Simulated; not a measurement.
`BB[SiH2]O` + CH₄ → `CB[SiH2]O` + BH₃  (formal exchange of groups at a B–B bond)

Calculated with an electronic-structure code (gas phase, PBE0-D4/def2-TZVP geometries, no zero-point term in ΔE). CCSD(T)/CBS is the MP2 limit (def2-TZVPP, def2-QZVPP) plus CCSD(T) − MP2 in def2-TZVPP, frozen cores. This one scheme is used for every species. DFT in def2-TZVPP. Each species was taken in one conformer, which may not be the lowest. Close contacts that the SMILES don't draw, and that count in the energies: H···B 1.34 Å in `BB[SiH2]O`.

| level | ΔE (kJ/mol) | difference from CCSD(T)/CBS |
| --- | --- | --- |
| B97M-V | 52.4 | 13.8 |
| r2SCAN0-D4 | 47.1 | 8.5 |
| ωB97M-V | 39.0 | 0.4 |
| revPBE | 55.3 | 16.7 |
| BLYP | 30.5 | -8.1 |
| r2SCAN | 56.9 | 18.3 |
| r2SCAN0 | 47.1 | 8.5 |
| BHLYP | 1.6 | -37.0 |
| CAM-B3LYP | 20.3 | -18.3 |
| RPA@PBE/def2-TZVPP | 20.6 | -18.0 |
| MP2/def2-SVP | 27.6 | -11.0 |
| CCSD(T)/def2-SVP | 18.8 | -19.8 |
| SCS-MP2/def2-TZVPP | 21.3 | -17.3 |
| CCSD(T)/def2-TZVPP | 32.2 | -6.4 |
| HF/def2-QZVPP | -54.8 | -93.4 |
| CCSD/CBS(def2) | 24.3 | -14.3 |
| CCSD(T)/CBS | 38.6 | 0 |

Largest T1 diagnostic among the species: 0.012.

Leaving LDA and LC-ωPBE aside and taking each functional with its dispersion term where it has one, the values, not all of them listed here, spread over 65.6 kJ/mol, from BHLYP-D4 to PBE-D4. LDA lies +32.7 kJ/mol from PBE without D4. In def2-TZVPP, CCSD(T) changes the Hartree–Fock value by +87.6 kJ/mol (the triples alone add +14.3 kJ/mol) and MP2 changes it by +98.1 kJ/mol. From r2SCAN to r2SCAN0 (25 % exact exchange), in def2-TZVPP and without D4, ΔE moves by −9.8 kJ/mol.

CCSD(T)/CBS has its own doubt, a few kJ/mol and more with outer-core shells, so smaller differences from it don't rank the levels.

Wall-clock times of runs on species here (4 to 11 atoms): CCSD(T)/def2-SVP single point (4 runs), 0.2 to 3.5 s each; PBE0-D4/def2-TZVPP single point (4 runs), 0.25 to 3.1 s each; LC-wPBE/def2-TZVPP single point (2 runs), 2.7 to 3 s each; B97M-V/def2-TZVPP single point (4 runs), 1 to 11 s each; MP2/def2-QZVPP single point (2 runs), 19 to 28 s each; PBE0-D4/def2-TZVP vibrational analysis (4 runs), 1.7 s to 2.7 min each. They ran on 2 threads of Arm Neoverse V2 (where recorded). Some hosts were shared, and the program was a development build.
